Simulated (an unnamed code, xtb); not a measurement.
## Relative energy of two isomers of C3H2FN3

Structure a: `Fc1cncnn1`, a singlet. Structure b: `Fc1ncncn1`, a singlet. Both are isolated molecules in the gas phase, relaxed with r2SCAN-D4/def2-SVP.

a (Å):

```xyz
9

C    -0.6188   -0.1044    1.5141
C     0.3978   -0.8975    0.9597
C     1.6752    0.9578    1.0263
F    -1.8029   -0.6354    1.7706
N     1.5735   -0.3430    0.7125
N     0.7205    1.7242    1.5526
N    -0.4619    1.1679    1.8017
H     0.2382   -1.9588    0.7294
H     2.6335    1.4535    0.8365
```

b (Å):

```xyz
9

C    -0.4499   -0.0876    0.4361
C     0.8212   -0.6760    2.1594
C     1.1923    1.2578    1.0878
F    -1.4490   -0.3473   -0.3784
N    -0.2029   -0.9959    1.3648
N     1.5572    0.4340    2.0724
N     0.1900    1.0511    0.2304
H     1.0761   -1.3916    2.9518
H     1.7630    2.1879    0.9682
```

**Question.** Estimate E(b) − E(a) at the level CCSD(T)/def2-SVP + ΔMP2/def2-TZVPP.

**Answer.** Calculated at CCSD(T)/def2-SVP + ΔMP2/def2-TZVPP: E(b) − E(a) = −1.432 eV, so structure b lies lower.

How the difference moves with the method:

```tsv
level	geometry	E(b) − E(a) (eV)	departure from the last row (eV)	job, with rough time for the two
GFN2-xTB	GFN2-xTB	−1.250	+0.182	optimisation
HF/STO-3G	GFN2-xTB	−1.038	+0.393	single point, 0.4 s
r2SCAN-D4/def2-SVP//GFN2-xTB	GFN2-xTB	−1.505	−0.073	single point, 4.2 s
r2SCAN-D4/def2-SVP	r2SCAN-D4/def2-SVP	−1.493	−0.062	optimisation, 35 s
HF/def2-SVP	r2SCAN-D4/def2-SVP	−1.878	−0.447	part of the CCSD(T) run
MP2/def2-SVP	r2SCAN-D4/def2-SVP	−1.442	−0.010	part of the CCSD(T) run
CCSD(T)/def2-SVP	r2SCAN-D4/def2-SVP	−1.486	−0.054	single point
CCSD(T)/def2-SVP + ΔMP2/def2-TZVPP	r2SCAN-D4/def2-SVP	−1.432		single point, 55 s
```

As drawn, b has 2 C∷N in place of 1 C∷C, 1 N∷N (∷ is an aromatic bond).

None of the levels shown reverses the order. The largest departure from CCSD(T)/def2-SVP + ΔMP2/def2-TZVPP is that of HF/def2-SVP, 0.447 eV. The last row adds to CCSD(T) the change of the MP2 difference between the two basis sets, here +0.054 eV.

With harmonic frequencies from r2SCAN-D4/def2-SVP (ideal gas, rigid rotor, one conformer each, 298.15 K, 1 atm): on the last row, ΔE + ΔZPE = −1.391, ΔH = −1.395, ΔG = −1.372 eV.

The correlated steps freeze 7 core orbitals. Run with the unnamed code, xtb 6.7.1; the last row on 2 threads of Arm Neoverse V1 on a shared host.
